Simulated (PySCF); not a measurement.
Isomers of C7H8O2S. Method used: PBE0-D3(BJ)/def2-SVP geometry optimisation, gas phase (PySCF 2.14.0). Energies are electronic, without zero-point or thermal terms, for one conformer each. No frequencies were run at this level. Point groups hold within 0.08 Å.

Question: Rank from lowest to highest electronic energy at this level (kcal/mol).
A. `[CH3:1][C:2]#[C:3][C:4]#[C:5][CH2:6][S:7]([CH3:8])(=[O:9])=[O:10]` with C5–C6–S7–C8 58°
B. `[CH3:1][S:2](=[O:3])(=[O:4])[c:5]1[cH:6][cH:7][cH:8][cH:9][cH:10]1` with C1–S2–C5–C6 86°

Answer: B (0.0), A (83.0).

As drawn, the lower has an aromatic ring, which the higher lacks; the higher has a C≡C bond, which the lower lacks.

| SMILES | E (Eh) | E rel (kcal/mol) | dipole (D) | point group | A, B, C (MHz) |
| --- | --- | --- | --- | --- | --- |
| CS(=O)(=O)c1ccccc1 | -819.10051 | 0.0 | 4.90 | near Cs | 2517, 826.4, 725.2 |
| CC#CC#CCS(C)(=O)=O | -818.96826 | 83.0 | 5.26 | C1 | 3469, 391.1, 383.0 |

Of two timed runs behind this (PBE0-D3(BJ)/def2-SVP geometry optimisation; inputs of 18 atoms), the shorter took 2.8 min of wall time and the longer 3.1 min, on one thread of Arm Neoverse V1 (where recorded). Some hosts were shared with other jobs.
